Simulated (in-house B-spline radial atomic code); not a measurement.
Inner levels of radon as electrons are removed. A shift is the extra binding of the orbital against the neutral atom ([Xe] 4f14 5d10 6s2 6p6). Computed with an all-electron radial atomic-structure program (B-spline basis): non-relativistic Hartree-Fock, average of the configuration, point nuclei.

This level leaves out relativity, spin-orbit splitting included, which matters for heavy ions.

```csv
ion,configuration,shift of 3p (eV),shift of 1s (eV),shift of 2s (eV),radius of 3p (bohr),radius of 1s (bohr),radius of 2s (bohr),Σ<r²> (bohr²),change of density at nucleus (bohr⁻³)
Rn44+,[Kr] 4d6,1985.55,2044.37,2045.69,0.17304,0.017592,0.073767,2.5859,352.74
Rn45+,[Kr] 4d5,2065.82,2135.54,2134.42,0.17284,0.017592,0.073755,2.4276,425.42
Rn46+,[Kr] 4d4,2146.91,2227.88,2224.21,0.17263,0.017592,0.073744,2.2729,499.49
Rn47+,[Kr] 4d3,2228.82,2321.37,2315.07,0.17242,0.017592,0.073732,2.1217,574.93
Rn48+,[Kr] 4d2,2311.54,2416.03,2406.98,0.1722,0.017592,0.07372,1.9739,651.72
Rn49+,[Kr] 4d1,2395.07,2511.84,2499.95,0.17198,0.017592,0.073707,1.8293,729.9
Rn50+,[Ar] 3d10 4s2 4p6,2479.4,2608.81,2593.98,0.17175,0.017592,0.073695,1.6879,809.43
Rn51+,[Ar] 3d10 4s2 4p5,2560.67,2707.83,2684.99,0.17176,0.017592,0.073679,1.5406,894.16
Rn52+,[Ar] 3d10 4s2 4p4,?,?,?,?,?,?,?,?
Rn53+,[Ar] 3d10 4s2 4p3,2725.03,2908.82,2869.42,0.17141,0.017591,0.073648,1.2535,1067.25
Rn54+,[Ar] 3d10 4s2 4p2,2808.12,3010.78,2962.83,0.17124,0.017591,0.073632,1.1135,1155.63
Rn55+,[Ar] 3d10 4s2 4p1,2891.81,3113.73,3057.04,0.17106,0.01759,0.073616,0.97583,1245.24
Rn56+,[Ar] 3d10 4s2,2976.11,3217.66,3152.04,0.17088,0.01759,0.073599,0.84046,1336.07
Rn57+,[Ar] 3d10 4s1,3059.86,3317.97,3243.97,0.17071,0.017589,0.073595,0.70376,-491.04
Rn58+,[Ar] 3d10,3144.16,3419.14,3336.59,0.17054,0.017589,0.073589,0.56913,-2355.36
Rn59+,[Ar] 3d9,3283.04,3615.71,3522.37,0.16971,0.017589,0.073533,0.53814,-2180.71
Rn60+,[Ar] 3d8,?,?,?,?,?,?,?,?
Rn61+,[Ar] 3d7,3564.37,4015.76,3899.57,0.16809,0.017589,0.073418,0.4784,-1822.95
Rn62+,[Ar] 3d6,3706.81,4219.24,4090.97,0.16729,0.017589,0.073358,0.44961,-1639.83
Rn63+,[Ar] 3d5,?,?,?,?,?,?,?,?
Rn64+,[Ar] 3d4,3995.23,4633.11,4479.35,0.16571,0.017589,0.073236,0.39409,-1265.15
Rn65+,[Ar] 3d3,4141.22,4843.49,4676.31,0.16492,0.017589,0.073173,0.36731,-1073.57
Rn66+,[Ar] 3d2,4288.38,5056.18,4875.11,0.16415,0.017589,0.073108,0.34117,-879.15
Rn67+,[Ar] 3d1,4436.72,5271.16,5075.73,0.16338,0.017589,0.073043,0.31563,-681.89
```

Q: Fill in the row of Rn52+.

A: shift of 3p (eV): 2642.55; shift of 1s (eV): 2807.83; shift of 2s (eV): 2776.8; radius of 3p (bohr): 0.17159; radius of 1s (bohr): 0.017592; radius of 2s (bohr): 0.073664; Σ<r²> (bohr²): 1.3958; change of density at nucleus (bohr⁻³): 980.09.

Q: Fill in the row of Rn60+.

A: shift of 3p (eV): 3423.11; shift of 1s (eV): 3814.58; shift of 2s (eV): 3710.03; radius of 3p (bohr): 0.1689; radius of 1s (bohr): 0.017589; radius of 2s (bohr): 0.073476; Σ<r²> (bohr²): 0.5079; change of density at nucleus (bohr⁻³): -2003.23.

Q: Fill in the row of Rn63+.

A: shift of 3p (eV): 3850.43; shift of 1s (eV): 4425.02; shift of 2s (eV): 4284.24; radius of 3p (bohr): 0.1665; radius of 1s (bohr): 0.017589; radius of 2s (bohr): 0.073298; Σ<r²> (bohr²): 0.42152; change of density at nucleus (bohr⁻³): -1453.91.

Run times: 25 timed runs behind this needed 0.03 to 0.14 s of wall time each (median 0.06 s), on one thread (processor not recorded).
